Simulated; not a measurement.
The numbers below are computed, except where a source is named.
Excited configurations of the actinium ion Ac+: one electron is placed in a higher orbital outside [Rn] 7s1. The ground configuration is [Rn] 7s2. Level of theory: scalar-relativistic Kohn-Sham, LDA (Slater exchange, Perdew-Wang correlation), spin-polarised, spherical densities, point nucleus; open shells are filled with parallel spins first (spin-orbit coupling, left out, can overturn this in heavy ions) (a radial shooting solver on a logarithmic mesh with Libxc functionals). Excitation = E - E(ground); binding = E(ion) - E, where the ion is the core of charge +2; n* = 2/sqrt(2 binding) in atomic units, and the quantum defect is n - n*.

| outer orbital | excitation (eV) | binding (eV) | n* | quantum defect | eigenvalue (eV) | <r> (bohr) |
|---|---|---|---|---|---|---|
| 5f | 3.242 | 8.776 | 2.490 | 2.510 | -4.202 | 2.261 |
| 6d | 0.729 | 11.289 | 2.196 | 3.804 | -7.973 | 3.189 |
| 6f | 8.231 | 3.787 | 3.791 | 2.209 | -2.644 | 7.985 |
| 7p | 3.417 | 8.601 | 2.515 | 4.485 | -6.569 | 4.921 |
| 7d | 7.188 | 4.830 | 3.357 | 3.643 | -3.638 | 7.551 |
| 7f | 9.507 | 2.511 | 4.656 | 2.344 | -1.911 | 14.21 |

The Delta-SCF ionisation energy is 12.018 eV (NIST Atomic Spectra Database: 11.75 eV, semi-empirical). Self-interaction in the functional shifts the binding energies and quantum defects, so they are the method's values and not measured ones.

Cost: 8 timed runs behind this took 0.37 to 0.41 s of wall time each (median 0.39 s), on one thread (processor not recorded).
